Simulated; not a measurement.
## Ligand exchange: C2H5FZn + C3H7N → C2H7NZn + C3H5F

Species: C2H5FZn `C[CH2][Zn][F]`, singlet; C3H7N `NC1CC1`, singlet; C2H7NZn `C[CH2][Zn][NH2]`, singlet; C3H5F `FC1CC1`, singlet. The partners trade F for NH2: Zn–F and C–NH2 bonds give way to Zn–NH2 and C–F.

Shapes, held fixed at every level: PBE0-D4/def2-TZVP. Flexible molecules stand in one conformer, not always the lowest. Programs: an electronic-structure code. The zero-point and thermal change to 298 K, harmonic and unscaled (PBE0-D4/def2-TZVP), is -5.8 kJ/mol.

```
               level                    kind  ΔH(298 K) (kJ/mol)
         HF/def2-SVP            Hartree–Fock               +96.9
   PBE-D4/def2-TZVPP                     GGA               +80.8
r2SCAN-D4/def2-TZVPP                meta-GGA               +80.7
 B3LYP-D4/def2-TZVPP           global hybrid               +83.2
 BHLYP-D4/def2-TZVPP           global hybrid               +86.0
  PBE0-D4/def2-TZVPP           global hybrid               +83.1
  wB97M-V/def2-TZVPP  range-separated hybrid               +81.4
```

wB97M-V/def2-TZVPP gives ΔH(298 K) = +81.4 kJ/mol; the levels span +80.7 to +96.9. The median of the levels is +83.1. No measured value is set beside it here. Relativity is left out for Zn.

Cost: 32 timed runs behind this (inputs of 9 to 11 atoms) took 1.4 s to 2.7 min of wall time each (median 3.6 s), on 2 to 4 threads of Arm Neoverse V1 or Arm Neoverse V2 (where recorded). Some hosts were shared, and the program was a development build.
